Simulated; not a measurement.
M(fmdH)3 with several metals: r2SCAN-D4/def2-TZVP single points on relaxed structures, gas phase. Core potentials for Ce, Dy, Er, Gd, Ho, Nd, Pr, Ru, Sm, Tb, Tm, Yb, no spin–orbit coupling. HOMO and LUMO are taken over both spins. With an open 4f shell the SCF may have ended above the lowest state. Names give formal oxidation states. The structures are stationary points that may keep the symmetry of their start. Remarks come from the PBE and PBE0 runs and from stability tests at other levels; not every state was tested.

**Question.** Estimate the order by HOMO (eV), lowest first.
A. Tb(fmdH)3 (C3H9N6Tb) (septet)
B. Pr(fmdH)3 (C3H9N6Pr) (triplet)
C. Dy(fmdH)3 (C3H9DyN6) (sextet)
D. Ce(fmdH)3 (C3H9CeN6) (doublet)
E. Ti(fmdH)3 (C3H9N6Ti) (doublet)
F. Yb(fmdH)3 (C3H9N6Yb) (doublet)
G. Nd(fmdH)3 (C3H9N6Nd) (quartet)
H. Ru(fmdH)3 (C3H9N6Ru) (doublet)

**Answer.** G (-5.17), F (-5.11), C (-4.99), B (-4.16), H (-3.88), A (-3.67), E (-2.87), D (-2.71).

In full:

```json
{"species": "Ru(fmdH)3 (C3H9N6Ru)", "atoms": "19", "state": "doublet", "geometry": "PBE0-D4/def2-SVP", "HOMO (eV)": "-3.88", "LUMO (eV)": "-2.43", "gap (eV)": "1.46", "point group (within 0.1 Å)": "D3", "remarks": "no other spin run"}
{"species": "Ti(fmdH)3 (C3H9N6Ti)", "atoms": "19", "state": "doublet", "geometry": "r2SCAN-D4/def2-SVP", "HOMO (eV)": "-2.87", "LUMO (eV)": "-1.77", "gap (eV)": "1.10", "point group (within 0.1 Å)": "C2", "remarks": "–"}
{"species": "Ce(fmdH)3 (C3H9CeN6)", "atoms": "19", "state": "doublet", "geometry": "r2SCAN-D4/def2-SVP", "HOMO (eV)": "-2.71", "LUMO (eV)": "-1.38", "gap (eV)": "1.33", "point group (within 0.1 Å)": "–", "remarks": "–"}
{"species": "Pr(fmdH)3 (C3H9N6Pr)", "atoms": "19", "state": "triplet", "geometry": "PBE-D4/def2-SVP", "HOMO (eV)": "-4.16", "LUMO (eV)": "-2.72", "gap (eV)": "1.45", "point group (within 0.1 Å)": "–", "remarks": "–"}
{"species": "Nd(fmdH)3 (C3H9N6Nd)", "atoms": "19", "state": "quartet", "geometry": "PBE-D4/def2-SVP", "HOMO (eV)": "-5.17", "LUMO (eV)": "-2.69", "gap (eV)": "2.48", "point group (within 0.1 Å)": "C3", "remarks": "–"}
{"species": "Sm(fmdH)3 (C3H9N6Sm)", "atoms": "19", "state": "sextet", "geometry": "r2SCAN-D4/def2-SVP", "HOMO (eV)": "-5.21", "LUMO (eV)": "-3.99", "gap (eV)": "1.22", "point group (within 0.1 Å)": "–", "remarks": "spin-contaminated (⟨S²⟩ up to 8.90)"}
{"species": "Gd(fmdH)3 (C3H9GdN6)", "atoms": "19", "state": "octet", "geometry": "PBE-D4/def2-SVP", "HOMO (eV)": "-5.17", "LUMO (eV)": "-0.66", "gap (eV)": "4.51", "point group (within 0.1 Å)": "D3", "remarks": "–"}
{"species": "Tb(fmdH)3 (C3H9N6Tb)", "atoms": "19", "state": "septet", "geometry": "r2SCAN-D4/def2-SVP", "HOMO (eV)": "-3.67", "LUMO (eV)": "-1.78", "gap (eV)": "1.89", "point group (within 0.1 Å)": "D3", "remarks": "–"}
{"species": "Dy(fmdH)3 (C3H9DyN6)", "atoms": "19", "state": "sextet", "geometry": "PBE-D4/def2-SVP", "HOMO (eV)": "-4.99", "LUMO (eV)": "-2.98", "gap (eV)": "2.01", "point group (within 0.1 Å)": "–", "remarks": "–"}
{"species": "Ho(fmdH)3 (C3H9HoN6)", "atoms": "19", "state": "quintet", "geometry": "PBE0-D4/def2-SVP", "HOMO (eV)": "-5.20", "LUMO (eV)": "-2.05", "gap (eV)": "3.15", "point group (within 0.1 Å)": "–", "remarks": "–"}
{"species": "Er(fmdH)3 (C3H9ErN6)", "atoms": "19", "state": "quartet", "geometry": "r2SCAN-D4/def2-SVP", "HOMO (eV)": "-5.22", "LUMO (eV)": "-1.95", "gap (eV)": "3.27", "point group (within 0.1 Å)": "–", "remarks": "–"}
{"species": "Tm(fmdH)3 (C3H9N6Tm)", "atoms": "19", "state": "triplet", "geometry": "PBE0-D4/def2-SVP", "HOMO (eV)": "-5.14", "LUMO (eV)": "-3.54", "gap (eV)": "1.60", "point group (within 0.1 Å)": "–", "remarks": "–"}
{"species": "Yb(fmdH)3 (C3H9N6Yb)", "atoms": "19", "state": "doublet", "geometry": "PBE-D4/def2-SVP", "HOMO (eV)": "-5.11", "LUMO (eV)": "-4.43", "gap (eV)": "0.68", "point group (within 0.1 Å)": "C2", "remarks": "–"}
```

The gap (eV) runs from 0.68 (Yb(fmdH)3) to 4.51 (Gd(fmdH)3).

Wall times with 19 atoms in the input, where recorded: PBE-D4/def2-SVP relaxation (5 runs), 60 s to 4.4 min each; PBE0-D4/def2-TZVP single point (13 runs), 45 s to 19 min each; r2SCAN-D4/def2-TZVP single point (14 runs), 13 s to 12 min each; PBE0-D4/def2-SVP relaxation (3 runs), 59 s to 13 min each; r2SCAN-D4/def2-SVP relaxation (5 runs), 81 s to 23 min each. They ran on 4 threads of various AMD EPYC, Arm Neoverse and Intel Xeon processors. Launch command: `dft run in.yaml --threads 4 --pin off --events-out ev --progress --plain --max-ram 6963MiB`. This isn't a like-for-like benchmark. The hosts were shared, and the program was a development build.
